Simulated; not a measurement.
Relaxations of different proposals for one formula. CH6Cl2Si2, drawn as [SiH3]C[SiH](Cl)Cl. Multiplicity 1 throughout.

Start A:

```xyz
11

Si    -1.2944    -0.6733     0.5887
C      0.0882    -0.5305    -0.6618
Si     1.1492     0.9694    -0.3054
Cl     0.4307     1.9879     1.3789
Cl     3.1400     0.3966     0.0099
H     -2.1066    -1.8592     0.2801
H     -2.1430     0.5259     0.5285
H     -0.7291    -0.8095     1.9392
H     -0.3466    -0.4371    -1.6779
H      0.7179    -1.4425    -0.6159
H      1.0938     1.8722    -1.4644
```
Charge 0, spin multiplicity 1.

The numbers are results of PBE0/def2-TZVP, restricted, not measurements.

```json
[
 {"": "A", "start": "torsions set: Si1-C2-Si3-Cl4 = 0 deg, H6-Si1-C2-Si3 = 180 deg", "first stationary point": "minimum", "final structure": "same bonds", "point group; torsions Si1-C2-Si3-Cl4, H6-Si1-C2-Si3 (°)": "C1; 58, 168", "ΔE (kcal/mol)": "0.0"},
 {"": "B", "start": "torsions set: Si1-C2-Si3-Cl4 = -60 deg, H6-Si1-C2-Si3 = 60 deg", "first stationary point": "very flat minimum", "final structure": "same bonds", "point group; torsions Si1-C2-Si3-Cl4, H6-Si1-C2-Si3 (°)": "Cs; -60, 61", "ΔE (kcal/mol)": "0.2"},
 {"": "C", "start": "torsions set: Si1-C2-Si3-Cl4 = 60 deg, H6-Si1-C2-Si3 = 0 deg", "first stationary point": "minimum", "final structure": "same bonds", "point group; torsions Si1-C2-Si3-Cl4, H6-Si1-C2-Si3 (°)": "C1; 59, 49", "ΔE (kcal/mol)": "0.0"},
 {"": "D", "start": "torsions set: Si1-C2-Si3-Cl4 = 60 deg, H6-Si1-C2-Si3 = 180 deg", "first stationary point": "minimum", "final structure": "same bonds", "point group; torsions Si1-C2-Si3-Cl4, H6-Si1-C2-Si3 (°)": "C1; 58, 169", "ΔE (kcal/mol)": "0.0"},
 {"": "E", "start": "torsions set: Si1-C2-Si3-Cl4 = 60 deg, H6-Si1-C2-Si3 = 60 deg", "first stationary point": "minimum", "final structure": "same bonds", "point group; torsions Si1-C2-Si3-Cl4, H6-Si1-C2-Si3 (°)": "C1; 58, 49", "ΔE (kcal/mol)": "0.0"},
 {"": "F", "start": "force-field geometry of the drawing", "first stationary point": "very flat minimum", "final structure": "same bonds", "point group; torsions Si1-C2-Si3-Cl4, H6-Si1-C2-Si3 (°)": "Cs; -60, -180", "ΔE (kcal/mol)": "0.2"},
 {"": "G", "start": "flat 2D drawing with 0.05 A of noise", "first stationary point": "minimum", "final structure": "same bonds", "point group; torsions Si1-C2-Si3-Cl4, H6-Si1-C2-Si3 (°)": "C1; 59, 168", "ΔE (kcal/mol)": "0.0"}
]
```

ΔE is the electronic energy of the final structure above the lowest one found. Bonds are judged by distance (1.2 times the sum of covalent radii, 1.32 for bridging hydrogen, 1.5 where pieces are held stiffly; atoms across a flat four-ring of two O, N, S or halogen bridges, and doubly bridged s-block atoms, are not joined). These are local relaxations, not a global search.
